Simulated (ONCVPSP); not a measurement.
**Ra: one change to an ONCV potential, before and after**

* Element: Ra (Z = 88)
* Generator: ONCVPSP 4.0.1
* Type: optimised norm-conserving Vanderbilt (ONCV)
* Functional: LDA (Perdew-Zunger)
* Relativity: scalar-relativistic
* Frozen core: [Xe] 4f14 5d10
* Valence charge: 10
* Reference configuration: 6s2 6p6 7s1.5 (charge +0.5)
* Partial waves: 6s+7s: rc 2.85 bohr, ncon 5, nbas 10, qcut 3.6 1/bohr, 2 projectors; 6p: rc 2.85 bohr, ncon 3, nbas 6, qcut 3.7 1/bohr, 2 projectors, debl 2.3 Ha; d scattering state at 0.26 Ha: rc 2.30 bohr, ncon 3, nbas 6, qcut 4.3 1/bohr, 2 projectors, debl 0.8 Ha
* Local potential: polynomial inside 1.90 bohr (lpopt 5, dvloc0 0 Ha)
* Core correction: none

In the d channel the program set the typed energies aside and used 0.050, 0.850 Ha.

Change: local potential polynomial inside 1.90 bohr (lpopt 5, dvloc0 6 Ha).

Cutoffs: the cutoffs (Ha) at which the residual kinetic energy of the hardest occupied pseudo-wave falls to 1 and 0.1 mHa per electron; they do not see the model core or the augmentation charge, which bear on the density cutoff. Errors are all-electron minus pseudo energies relative to the spin-unpolarised reference configuration.

Q: How do hardness, ghosts and transferability respond?

A: The potential gets neither clearly harder nor softer (5.1 Ha and 9.3 Ha → 5.1 Ha and 9.3 Ha); the lowest positive-energy flag moves from s at 29.1 eV to none; of the 4 tests that both files solve, the error grows in 1 and shrinks in 0 by more than 15 % and 0.3 meV (median size 2.0 → 1.9 meV); the range in which the s phases agree widens (upper end 1.0 → 2.3); neither file shows a bound ghost.

```csv
quantity,base,changed
"cutoff, loose",5.1 Ha,5.1 Ha
"cutoff, tight",9.3 Ha,9.3 Ha
bound ghosts,none,none
GHOST(+) flags under 300 eV,"s at 29.1 eV, p at 86.5 eV",none
"error for 6s2 6p6 7s2, meV [ΔE -2.26 eV]",+0.3,+0.3
"error for 6s2 6p6 7s1, meV [ΔE 3.39 eV]",-0.6,-0.6
"error for 6s2 6p6 7s0, meV [ΔE 13.75 eV]",-3.3,-3.2
"error for 6s2 6p6 7s0 7p1, meV [ΔE 6.58 eV]",+6.7,+14
s: phases at 2.90 bohr within 0.05 rad from the reference energy up to (Ha; the scan ends near 5),1.0,2.3
p: phases at 2.90 bohr within 0.05 rad from the reference energy up to (Ha; the scan ends near 5),3.0,3.2
d: phases at 2.34 bohr within 0.05 rad from the reference energy up to (Ha; the scan ends near 5),2.5,3.0
```

Timing: of two timed runs behind this, the shorter took 3.5 s of wall time and the longer 3.7 s, on one thread (processor not recorded).
